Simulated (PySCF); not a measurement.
Members of one family of related compounds. Method: TDDFT wB97X-D/def2-SVPD, vertical, gas phase, core orbitals frozen in the response (PySCF). Geometries: PBE0-D3(BJ)/def2-SVP; one conformer of each isolated species. Triplets are in the Tamm–Dancoff approximation.

Question: Rank by computed HOMO energy, lowest first.
A. `C[SiH2]C#N`
B. `C[SiH2]S[SiH3]`
C. `C[SiH2]OC=O`
D. `C[SiH2]OC(C)C`
E. `[SiH2](C)NC`

Answer: A (-11.44 eV), C (-10.40 eV), D (-9.74 eV), B (-9.15 eV), E (-8.53 eV).

```json
{"SMILES": "C[SiH2]C#N", "HOMO (eV)": "-11.44", "α (au)": "54.4", "LUMO (eV)": "1.17", "first f ≥ 0.01 (nm)": "142", "f (S1)": "0.000", "T1 (eV)": "5.88", "S1 mainly": "H-1→L (38%)"}
{"SMILES": "C[SiH2]OC=O", "HOMO (eV)": "-10.40", "α (au)": "57.3", "LUMO (eV)": "1.68", "first f ≥ 0.01 (nm)": "153", "f (S1)": "0.001", "T1 (eV)": "5.34", "S1 mainly": "H→L (98%)"}
{"SMILES": "C[SiH2]OC(C)C", "HOMO (eV)": "-9.74", "α (au)": "81.0", "LUMO (eV)": "2.29", "first f ≥ 0.01 (nm)": "156", "f (S1)": "0.002", "T1 (eV)": "7.26", "S1 mainly": "H→L+1 (58%)"}
{"SMILES": "C[SiH2]S[SiH3]", "HOMO (eV)": "-9.15", "α (au)": "89.5", "LUMO (eV)": "1.60", "first f ≥ 0.01 (nm)": "199", "f (S1)": "0.022", "T1 (eV)": "5.86", "S1 mainly": "H→L (95%)"}
{"SMILES": "CN[SiH2]C", "HOMO (eV)": "-8.53", "α (au)": "61.8", "LUMO (eV)": "2.21", "first f ≥ 0.01 (nm)": "179", "f (S1)": "0.003", "T1 (eV)": "5.98", "S1 mainly": "H→L (75%)"}
```

H and L stand for HOMO and LUMO.

- `C[SiH2]C#N`: Löwdin shares by element: HOMO carbon 44%, nitrogen 28%, silicon 14%; LUMO carbon 33%, silicon 26%, nitrogen 20% (atoms not listed hold the other 21%).
- `C[SiH2]OC=O`: S1 has the pattern of n→π* at C=O.
- `C[SiH2]OC(C)C`: Löwdin shares by element: HOMO oxygen 47%, silicon 13%, hydrogen 9% or more, carbon 9% or more (atoms not listed hold the other 22%); LUMO silicon 32%, carbon 24% or more (atoms not listed hold the other 44%).
- `C[SiH2]S[SiH3]`: Löwdin shares by element: HOMO sulfur 69%, silicon 19%; LUMO silicon 36%, sulfur 29%, hydrogen 8% or more (atoms not listed hold the other 27%).
- `CN[SiH2]C`: Löwdin shares by element: HOMO nitrogen 56%, carbon 11% or more, silicon 10%, hydrogen 6% or more (atoms not listed hold the other 17%); LUMO silicon 30%, carbon 26%, hydrogen 8% or more (atoms not listed hold the other 36%).

Run times: 5 timed runs behind this (TDDFT wB97X-D/def2-SVPD; inputs of 9 to 18 atoms) took 27 s to 3.8 min of wall time each (median 62 s), on one thread (processor not recorded).
